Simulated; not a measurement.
Reactions of H₄O₃SSi, SMILES `O[Si](O)(O)S`.

Program: an electronic-structure code. Geometries: PBE0-D4/def2-TZVP. ΔE: electronic, gas phase. CCSD(T)/CBS is the MP2 limit (def2-TZVPP, def2-QZVPP) plus CCSD(T) − MP2 in def2-TZVPP, frozen cores. This one scheme is used for every species. Functionals use def2-TZVPP. No spin–orbit coupling; open shells (•) take unrestricted orbitals. For Ti outer-core shells are correlated without core-valence functions, which leaves a few kJ/mol of doubt a bond. Scalar relativity is left out up to krypton. One conformer a species, not always the lowest.

| reaction | CCSD(T)/CBS(def2) (kJ/mol) |
| --- | --- |
| `O[Si](O)(O)S` + `F[C](F)F`• → `O[Si](O)(O)[S]`• + `FC(F)F` | -78 |
| `O[Si](O)(O)S` + HCl → `O[Si](O)(O)Cl` + H₂S | ? |
| `O[Si](O)(O)S` + `C[O][Ti]([OH])([O]C)[O]C` → `C[O][Ti]([O]C)([O]C)[O][Si](O)(O)O` + H₂S | -90 |
| `O[Si](O)(O)S` + `CCO` → `CCO[Si](O)(O)O` + H₂S | -59 |

**Question.** Fill in the missing values. (Best estimate.)

**Answer.** The calculation gave: `O[Si](O)(O)S` + HCl → `O[Si](O)(O)Cl` + H₂S: -42.9 kJ/mol.

Largest T1 diagnostic: 0.022, for `C[O][Ti]([OH])([O]C)[O]C`.

Wall times of runs on species here: PBE0-D4/def2-TZVP vibrational analysis (8 runs), 1.5 s to 3.1 min each. They ran on 2 to 4 threads of AMD EPYC 7R13 or Arm Neoverse V2 (where recorded). Some shared hosts; development build.
